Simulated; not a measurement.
Values are calculated unless marked as measured or tabulated.
Ionisation ladder of silicon, from Si to Si13+. Each ion is in the ground configuration listed by NIST, and IE = E(next ion) - E(this ion), with E = 0 for the bare nucleus. Code: a radial shooting solver on a logarithmic mesh with Libxc functionals. Model: scalar-relativistic Kohn-Sham, PBE, spin-unpolarised, spherical densities, point nucleus.

| species | configuration | IE, Delta-SCF (eV) | <r> HOMO (bohr) | IE, NIST (eV) | kind | error (eV) |
|---|---|---|---|---|---|---|
| Si | [Ne] 3s2 3p2 | 7.740 | 2.80 | 8.152 | exp. | -0.412 |
| Si+ | [Ne] 3s2 3p1 | 15.993 | 2.46 | 16.346 | exp. | -0.353 |
| Si2+ | [Ne] 3s2 | 33.972 | 1.95 | 33.493 | exp. | +0.479 |
| Si3+ | [Ne] 3s1 | 45.153 | 1.85 | 45.142 | exp. | +0.011 |
| Si4+ | [Ne] | 168.04 | 0.531 | 166.77 | exp. | +1.3 |
| Si5+ | [He] 2s2 2p5 | 209.01 | 0.507 | 205.28 | semi-emp. | +3.7 |
| Si6+ | [He] 2s2 2p4 | 252.83 | 0.485 | 246.57 | semi-emp. | +6.3 |
| Si7+ | [He] 2s2 2p3 | 299.35 | 0.466 | 303.59 | semi-emp. | -4.2 |
| Si8+ | [He] 2s2 2p2 | 348.37 | 0.448 | 351.3 | semi-emp. | -2.9 |
| Si9+ | [He] 2s2 2p1 | 399.63 | 0.433 | 401.38 | semi-emp. | -1.7 |
| Si10+ | [He] 2s2 | 477.05 | 0.479 | 476.27 | semi-emp. | +0.8 |
| Si11+ | [He] 2s1 | 521.51 | 0.470 | 523.42 | theory | -1.9 |
| Si12+ | [He] | 2456.3 | 0.110 | 2437.7 | theory | +18.6 |
| Si13+ | 1s1 | 2651.9 | 0.107 | 2673.2 | theory | -21.3 |

Reference values: NIST Atomic Spectra Database (exp. = measured, semi-emp. = semi-empirical, theory = theoretical value adopted there). The ionisation energy per charge of the ion left behind rises most, in proportion, at Si12+ ([He]), from 43.459 to 188.95 eV. Against the entries that are not theoretical the mean signed error is -0.3 % and the largest -5.1 %. Spin polarisation and multiplet splitting are left out, so open shells lie too high by an amount that depends on their filling.

Beside tabulated values, note that spin-unpolarised runs miss the spin-polarisation part of the exchange energy of open shells.

Time and hardware: 14 timed runs behind this took 0.02 to 3.3 s of wall time each (median 0.04 s), on one thread (processor not recorded).
